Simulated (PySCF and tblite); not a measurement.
Values are calculated unless marked as measured or tabulated.
C₆H₁₂O, numbered as in [CH3:1][C@H:2]1[CH2:3][CH2:4][CH2:5][O:6][CH2:7]1.

Conformers came from 90 starts (ETKDG and KDG, MMFF94s, GFN2-xTB); geometries are PBE0-D3(BJ)/def2-SVP. Free energies are PBE0-D3(BJ)/def2-TZVP single points with GFN2-xTB rigid-rotor and vibrational terms (modes under about 100 cm⁻¹ blended into free rotors). Symmetry numbers and mirror images are counted. Conformers within 4 kcal/mol (GFN2-xTB free energy) were kept, 7 at most. GIAO shieldings: PBE0/pcSseg-1. Shifts are against TMS (¹H), TMS (¹³C) at the same level; of two unlike H on one atom, a is the less shielded. Run with PySCF (density fitting) and tblite.

The 6-ring runs over atoms 2–3–4–5–6–7.

```json
{"conformer": "1", "shape": "6-ring chair (all substituents equatorial)", "symmetry": "C1", "E(GFN2) kcal/mol": "0.00", "E(DFT) kcal/mol": "0.00"}
{"conformer": "2", "shape": "6-ring chair (C1 axial)", "symmetry": "C1", "E(GFN2) kcal/mol": "0.86", "E(DFT) kcal/mol": "1.35"}
```

**Question.** How much do the weights at 298.15 K and the averaged shift of H7b depend on how the conformers are weighted?

**Answer.** 
```csv
weighting,1 (%),2 (%),δ (ppm),rms dipole (D)
"DFT energy with thermal terms, symmetry and mirror images (full scheme)",93,7,2.74,1.35
DFT energy with symmetry and mirror images,91,9,2.76,1.35
bare DFT energy,91,9,2.76,1.35
GFN2-xTB energy with symmetry and mirror images,81,19,2.84,1.35
GFN2-xTB free energy,85,15,2.81,1.35
leading conformer alone,100,0,2.68,1.34
equal weights,50,50,3.11,1.35
"full scheme, search stopped after three starts",100,0,2.68,1.34
```

The largest departure from the full scheme, 0.37 ppm, comes with: equal weights.

The run behind this (19 atoms in its input) took 6.5 min of wall time on one thread of AMD EPYC 7571. The host was shared with other jobs.
